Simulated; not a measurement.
Consider the cleavage of the B–Si bond: `CB([SiH3])S` + NH₃ → `CB(N)S` + SiH₄.

Gas-phase electronic energies from the program, PBE0-D4/def2-TZVP geometries. CCSD(T)/CBS is the MP2 limit (def2-TZVPP, def2-QZVPP) plus CCSD(T) − MP2 in def2-TZVPP, frozen cores. This one scheme is used for every species. Functionals use def2-TZVPP. Each species was taken in one conformer, which may not be the lowest.

| level | ΔE (kJ/mol) | difference from CCSD(T)/CBS |
| --- | --- | --- |
| PBE-D4 | -109.0 | 9.5 |
| r2SCAN-D4 | -118.9 | -0.4 |
| PBE0-D4 | -114.5 | 4.0 |
| r2SCANh-D4 | -120.1 | -1.6 |
| r2SCAN0-D4 | -122.0 | -3.5 |
| BHLYP-D4 | -128.1 | -9.6 |
| PBE0 | -116.8 | 1.7 |
| CAM-B3LYP | -132.6 | -14.1 |
| LC-ωPBE | -124.2 | -5.7 |
| CCSD/def2-SVP | -137.5 | -19.0 |
| HF/def2-TZVPP | -140.3 | -21.8 |
| HF/def2-QZVPP | -140.6 | -22.1 |
| MP2/def2-QZVPP | -124.3 | -5.8 |
| SCS-MP2/def2-QZVPP | -126.6 | -8.1 |
| HF/CBS(def2) | -140.6 | -22.1 |
| MP2/CBS(def2) | -123.2 | -4.7 |
| CCSD(T)/CBS | -118.5 | 0 |

(1) What do rigid-rotor, harmonic-oscillator terms from PBE0-D4/def2-TZVP frequencies (298.15 K, 1 bar) make of the CCSD(T)/CBS value? (An estimate is asked.)

Largest T1 diagnostic among the species: 0.014.

Results:

(1) The calculation gave: ΔZPE = -1.4 kJ/mol, ΔH = -122.6 kJ/mol, ΔS = -19 J/(mol·K), ΔG = -117.0 kJ/mol. Modes under 50 cm⁻¹ make the entropy rough.

In def2-TZVPP, CCSD(T) changes the Hartree–Fock value by +19.3 kJ/mol (the triples alone add +3.0 kJ/mol) and MP2 changes it by +14.7 kJ/mol. From PBE to PBE0 (25 % exact exchange), in def2-TZVPP and without D4, ΔE moves by −5.5 kJ/mol. Leaving LDA and LC-ωPBE aside and taking each functional with its dispersion term where it has one, the values, not all of them listed here, spread over 20.9 kJ/mol, from CAM-B3LYP-D4 to PBE-D4. LDA lies −8.8 kJ/mol from PBE without D4.

CCSD(T)/CBS has its own doubt, a few kJ/mol and more with outer-core shells, so smaller differences from it don't rank the levels.

Wall-clock times of runs on species here (4 to 11 atoms): PBE0-D4/def2-TZVPP single point (4 runs), 0.45 to 4.2 s each; CAM-B3LYP-D4/def2-TZVPP single point (4 runs), 0.56 to 4.9 s each; B3LYP-D4/def2-TZVPP single point (4 runs), 0.65 to 7 s each; r2SCAN-D4/def2-TZVPP single point (4 runs), 1.2 to 6 s each; PBE0-D4/def2-TZVP relaxation (4 runs), 2 to 47 s each; PBE0-D4/def2-TZVP vibrational analysis (4 runs), 7.5 s to 3 min each. They ran on 2 threads of AMD EPYC 7R13 or AMD EPYC 7R32 (where recorded). Some hosts were shared, so the times are rough. The program was a development build.
